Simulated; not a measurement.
Excited configurations of Cm3+: one electron is placed in a higher orbital outside [Rn] 5f6. The ground configuration is [Rn] 5f7. Method: scalar-relativistic Kohn-Sham, PBE, spin-unpolarised, spherical densities, finite nucleus; Fermi nuclear charge, rms radius 5.8153 fm; computed with a radial shooting solver on a logarithmic mesh with Libxc functionals. Excitation = E - E(ground); binding = E(ion) - E, where the ion is the core of charge +4; n* = 4/sqrt(2 binding) in atomic units, and the quantum defect is n - n*.

\begin{tabular}{lrrrrrr}
outer orbital & excitation (eV) & binding (eV) & n* & quantum defect & eigenvalue (eV) & <r> (bohr) \\ \hline
6d & 8.968 & 29.395 & 2.721 & 3.279 & -24.661 & 2.328 \\
6f & 24.611 & 13.753 & 3.979 & 2.021 & -11.509 & 4.483 \\
7s & 9.578 & 28.786 & 2.750 & 4.250 & -25.193 & 3.001 \\
7p & 16.600 & 21.763 & 3.163 & 3.837 & -18.986 & 3.703 \\
7d & 23.569 & 14.794 & 3.836 & 3.164 & -12.950 & 5.017 \\
7f & 29.309 & 9.054 & 4.903 & 2.097 & -7.878 & 7.746 \\
\end{tabular}

The Delta-SCF ionisation energy is 38.363 eV (NIST Atomic Spectra Database: 37.7 eV, semi-empirical). Self-interaction in the functional shifts the binding energies and quantum defects, so they are the method's values and not measured ones. Spin polarisation and multiplet splitting are left out, so open shells lie too high by an amount that depends on their filling. Spin-orbit splitting is averaged out at the scalar-relativistic level.

Beside tabulated values, note that spin-unpolarised runs miss the spin-polarisation part of the exchange energy of open shells, and scalar-relativistic runs lack spin-orbit coupling.

Time and hardware: 8 timed runs behind this took 0.14 to 0.16 s of wall time each (median 0.15 s), on one thread (processor not recorded).
